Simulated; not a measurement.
**Molecular dynamics of C$_{2}$H$_{9}$NOSi**

Input file:

```yaml
crystal:
  periodic: [false, false, false]
  atoms:
    - { symbol: "N", position_ang: [-1.836914, 0.972253, -0.40852] }
    - { symbol: Si, position_ang: [-0.965893, -0.472684, -0.9674] }
    - { symbol: C, position_ang: [0.438848, -0.787581, 0.244755] }
    - { symbol: C, position_ang: [1.383301, 0.455068, 0.388097] }
    - { symbol: O, position_ang: [2.496771, 0.245047, 1.324632] }
    - { symbol: H, position_ang: [-2.393551, 0.756254, 0.456642] }
    - { symbol: H, position_ang: [-2.566284, 1.256238, -1.109932] }
    - { symbol: H, position_ang: [-0.457898, -0.178197, -2.287541] }
    - { symbol: H, position_ang: [-1.788968, -1.669189, -1.05004] }
    - { symbol: H, position_ang: [1.033706, -1.656685, -0.075856] }
    - { symbol: H, position_ang: [0.025681, -1.033091, 1.236694] }
    - { symbol: H, position_ang: [0.768304, 1.344255, 0.665242] }
    - { symbol: H, position_ang: [1.859393, 0.675908, -0.589314] }
    - { symbol: H, position_ang: [1.990604, 0.063101, 2.201539] }
basis:
  gaussian: { orbitals: STO-3G }
hamiltonian:
  xc: b3lyp
  dispersion: d4
md:
  timestep: 0.25
  n_steps: 500
  ensemble: nvt_langevin
  temperature: 300.0
  initial_velocities: maxwell_boltzmann
  seed: 778503
  friction: 0.01
scf:
  lower_state_search: "off"
```

Launched with:

```bash
$ dft run input.yaml --threads 1 --pin off --max-ram 2048MiB --backend cpu --events-out ev --progress --plain --runs-dir out
```

It starts from a relaxed structure.

Output, in part (step lines, the closing report, with atoms numbered from 0):

```
md step     0: t =     0.00 fs  T =   278.6 K  F+E_penalty+E_count = -13470.53254567 eV  E_kin = 0.504114 eV  (12 SCF iters)
md step     1: t =     0.25 fs  T =   265.5 K  F+E_penalty+E_count = -13470.52844213 eV  E_kin = 0.480479 eV  (12 SCF iters)
md step     2: t =     0.50 fs  T =   262.0 K  F+E_penalty+E_count = -13470.51657256 eV  E_kin = 0.474212 eV  (12 SCF iters)
md step     3: t =     0.75 fs  T =   244.9 K  F+E_penalty+E_count = -13470.49816985 eV  E_kin = 0.443260 eV  (12 SCF iters)
md step     4: t =     1.00 fs  T =   241.2 K  F+E_penalty+E_count = -13470.47455216 eV  E_kin = 0.436505 eV  (12 SCF iters)
md step     5: t =     1.25 fs  T =   234.8 K  F+E_penalty+E_count = -13470.44749332 eV  E_kin = 0.424928 eV  (12 SCF iters)
md step     6: t =     1.50 fs  T =   217.8 K  F+E_penalty+E_count = -13470.42006389 eV  E_kin = 0.394056 eV  (12 SCF iters)
md step     7: t =     1.75 fs  T =   206.2 K  F+E_penalty+E_count = -13470.39426001 eV  E_kin = 0.373182 eV  (12 SCF iters)
[... lines left out ...]
md step   497: t =   124.25 fs  T =   328.7 K  F+E_penalty+E_count = -13470.02325909 eV  E_kin = 0.594759 eV  (12 SCF iters)
md step   498: t =   124.50 fs  T =   340.6 K  F+E_penalty+E_count = -13470.04151829 eV  E_kin = 0.616413 eV  (12 SCF iters)
md step   499: t =   124.75 fs  T =   345.5 K  F+E_penalty+E_count = -13470.06296118 eV  E_kin = 0.625262 eV  (12 SCF iters)
md step   500: t =   125.00 fs  T =   361.3 K  F+E_penalty+E_count = -13470.08600319 eV  E_kin = 0.653778 eV  (12 SCF iters)
Total energy: -13470.08620924 eV, -495.0165378371 hartree
Atom 0 at    -2.129482     0.741066    -0.783772 Å, force     0.672534    -0.228449    -0.766131 eV/Å
Atom 1 at    -1.075947    -0.698744    -1.020824 Å, force     0.310586     2.659371    -0.103115 eV/Å
Atom 2 at     0.185696    -0.601499     0.304468 Å, force    -0.046794    -0.117418     1.542290 eV/Å
Atom 3 at     1.153207     0.608874     0.032623 Å, force     0.277566    -0.269727    -1.047453 eV/Å
Atom 4 at     2.184839     0.712425     1.056692 Å, force    -0.653548     1.209718     1.063301 eV/Å
Atom 5 at    -2.813853     0.587744    -0.030869 Å, force    -0.539011    -0.340554     1.256296 eV/Å
Atom 6 at    -2.779398     0.793263    -1.597792 Å, force    -0.153181     0.222252    -0.697938 eV/Å
Atom 7 at    -0.349972    -0.394765    -2.215532 Å, force    -0.193444    -0.433658    -0.681471 eV/Å
Atom 8 at    -1.709275    -1.923037    -0.964805 Å, force    -0.990764    -1.864952    -0.268991 eV/Å
Atom 9 at     0.730545    -1.575530     0.400705 Å, force    -0.065672     0.875230     0.032453 eV/Å
Atom 10 at    -0.345706    -0.407040     1.282796 Å, force     0.700345    -0.302061    -0.748334 eV/Å
Atom 11 at     0.577789     1.568827    -0.066774 Å, force    -0.046714    -0.502540     0.029112 eV/Å
Atom 12 at     1.708099     0.489136    -0.931297 Å, force    -0.371232    -0.317611     0.086979 eV/Å
Atom 13 at     1.619811     1.320330     1.690917 Å, force     1.099329    -0.589602     0.303002 eV/Å
Dipole moment:    -0.526924    -0.188125    -0.060905 e Å
```

The steps, from the saved trajectory:

| time (fs) | T (K) | potential energy less start (eV) |
| --- | --- | --- |
| 0.0 | 279 | 0.000 |
| 4.0 | 170 | 0.213 |
| 8.0 | 115 | 0.324 |
| 12.0 | 207 | 0.242 |
| 16.0 | 208 | 0.251 |
| 20.0 | 155 | 0.360 |
| 24.0 | 163 | 0.388 |
| 28.0 | 294 | 0.231 |
| 32.0 | 246 | 0.329 |
| 36.0 | 175 | 0.490 |
| 40.0 | 294 | 0.348 |
| 44.0 | 345 | 0.297 |
| 48.0 | 210 | 0.508 |
| 52.0 | 228 | 0.519 |
| 56.0 | 302 | 0.354 |
| 60.0 | 318 | 0.314 |
| 64.0 | 317 | 0.344 |
| 68.0 | 236 | 0.487 |
| 72.0 | 243 | 0.520 |
| 76.0 | 293 | 0.365 |
| 80.0 | 314 | 0.389 |
| 84.0 | 266 | 0.410 |
| 88.0 | 316 | 0.352 |
| 92.0 | 234 | 0.424 |
| 96.0 | 232 | 0.410 |
| 100.0 | 303 | 0.369 |
| 104.0 | 254 | 0.496 |
| 108.0 | 291 | 0.458 |
| 112.0 | 321 | 0.370 |
| 116.0 | 288 | 0.425 |
| 120.0 | 283 | 0.512 |
| 124.0 | 303 | 0.522 |

All steps were run. A run of 0.12 ps of so small a system gives no equilibrium averages. Limits of this set-up: minimal basis.

The same pairs are bonded in the first frame and the last. Pairs count as bonded within 1.25 times the sum of covalent radii (0.12 Å more for H–H).

Last frame:

```xyz
14
Properties=species:S:1:pos:R:3
N -2.130 0.741 -0.784
Si -1.076 -0.699 -1.021
C 0.186 -0.602 0.304
C 1.153 0.609 0.033
O 2.185 0.712 1.057
H -2.814 0.588 -0.031
H -2.779 0.793 -1.598
H -0.350 -0.395 -2.216
H -1.709 -1.923 -0.965
H 0.731 -1.575 0.401
H -0.346 -0.407 1.283
H 0.578 1.569 -0.067
H 1.708 0.489 -0.931
H 1.620 1.320 1.691
```

Run time: 8.9 min on 1 CPU thread of a shared host.
